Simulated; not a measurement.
The numbers below are computed, except where a source is named.
Question: Species: the mendelevium ion Md58+. Configuration: [Kr] 4d7. Level of theory: Dirac Kohn-Sham, PBE, spin-unpolarised, spherical densities, finite nucleus; open shells fill j = l - 1/2 first; Fermi nuclear charge, rms radius 5.89 fm (estimated from 0.836 A^(1/3) + 0.57 fm) (a radial shooting solver on a logarithmic mesh with Libxc functionals).

Spin-orbit splittings of the eigenvalues, e(l+1/2) - e(l-1/2), with zeta = 2 splitting/(2l+1) and mean radii in bohr:

shell  occ.  splitting (eV)  zeta (eV)  <r> j=l-1/2  <r> j=l+1/2
2p        6            6161       4108      0.03876      0.05028
3p        6               ?          ?       0.1178       0.1375
3d       10           285.2      114.1       0.1178       0.1235
4p        6           486.1      324.1       0.2518       0.2817
4d        7           93.77      37.51       0.2689       0.2767
5p        0           208.3      138.8       0.4440       0.4831

Estimate the 3p splitting.

Answer: 1486 eV (zeta = 990.9 eV).

Timing: the run behind this took 0.1 s of wall time on one thread (processor not recorded).
